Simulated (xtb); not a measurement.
Al13I2 (charge -1) (charge -1, multiplicity 1), GFN2-xTB in xtb. The run did not converge; its last values are not results.

```
xtb start.xyz --ohess tight --gfn 2 --chrg -1 --uhf 0 --iterations 400

# start.xyz
15

Al     0.021100    -0.023900     0.003200
Al    -0.004900    -1.401300    -2.265900
Al    -1.417900    -2.263400    -0.009600
Al    -2.228800     0.003900    -1.402900
Al    -0.002100    -1.403400     2.251200
Al    -1.401600     2.269200    -0.003400
Al     2.273000    -0.000300    -1.399200
Al     0.016200     1.405600    -2.268800
Al     1.397300    -2.255600     0.018400
Al    -2.264700    -0.000700     1.407500
Al    -0.008100     1.397200     2.270600
Al     1.405000     2.265300     0.005700
Al     2.235200     0.011900     1.387900
I     -0.016000    -2.739900    -4.434400
I     -0.003700     2.735200     4.439700
```

The last lines of the output:

```
        24        1.9934           -0.1369838              -3.7275
        25        1.9915           -0.1367475              -3.7211
        26        1.9764           -0.1357656              -3.6944
        27        1.9742           -0.1356783              -3.6920 (HOMO)
        28        0.0364           -0.1277710              -3.4768 (LUMO)
        29        0.0281           -0.1275206              -3.4700
        30                         -0.1152420              -3.1359
        31                         -0.1118008              -3.0423
        32                         -0.1115341              -3.0350
       ...                                ...                  ...
       135                          3.9281412             106.8902
      -------------------------------------------------------------
                  HL-Gap            0.0079073 Eh            0.2152 eV
             Fermi-level           -0.1315591 Eh           -3.5799 eV


         :::::::::::::::::::::::::::::::::::::::::::::::::::::
         ::                     SUMMARY                     ::
         :::::::::::::::::::::::::::::::::::::::::::::::::::::
         :: total energy             -21.444745616140 Eh    ::
         :: gradient norm                         NaN Eh/a0 ::
         :: HOMO-LUMO gap              0.215169429835 eV    ::
         ::.................................................::
         :: SCC energy               -21.549301416750 Eh    ::
         :: -> isotropic ES           -0.027546661355 Eh    ::
         :: -> anisotropic ES         -0.028770819243 Eh    ::
         :: -> anisotropic XC         -0.172155835340 Eh    ::
         :: -> dispersion             -0.031298498633 Eh    ::
         :: repulsion energy           0.104555800609 Eh    ::
         :: add. restraining           0.000000000000 Eh    ::
         :: total charge              -0.999999998057 e     ::
         :::::::::::::::::::::::::::::::::::::::::::::::::::::

last geometry written to: xtblast.xyz

########################################################################
[ERROR] Program stopped due to fatal error
-5- Geometry optimization failed
-4- xtb_geoopt: Trying to recover from failed geometry optimization
-3- xtb_geoopt: Geometry optimization did not converge
-2- optimizer_ancopt: Could not relax/optimize structure
-1- optimizer_relax: internal rational function error
########################################################################
```
